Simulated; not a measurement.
Results of a calculation; reference values are marked as such.
Removal energies from the copernicium ion Cn9+, [Rn] 5f14 6d3, by Delta-SCF beside the eigenvalue of the level emptied. Level of theory: scalar-relativistic Kohn-Sham, LDA (Slater exchange, Perdew-Wang correlation), spin-polarised, spherical densities, finite nucleus; Fermi nuclear charge, rms radius of each element as measured or else 0.836 A^(1/3) + 0.57 fm (a radial shooting solver on a logarithmic mesh with Libxc functionals). Open shells are filled with parallel spins first.

6d: final configuration [Rn] 5f14 6d2; Delta-SCF (eV) 135.43; -eigenvalue (eV) 127.56
6p: final configuration [Hg] 5f14 6p5 6d3; Delta-SCF (eV) 196.64; -eigenvalue (eV) 187.46
5f: final configuration [Rn] 5f13 6d3; Delta-SCF (eV) 217.68; -eigenvalue (eV) 204.61
6s: final configuration [Xe] 4f14 5d10 5f14 6s1 6p6 6d3; Delta-SCF (eV) 276.73; -eigenvalue (eV) 266.08

Run times: 5 timed runs behind this needed 0.26 to 0.3 s of wall time each (median 0.28 s), on one thread (processor not recorded).
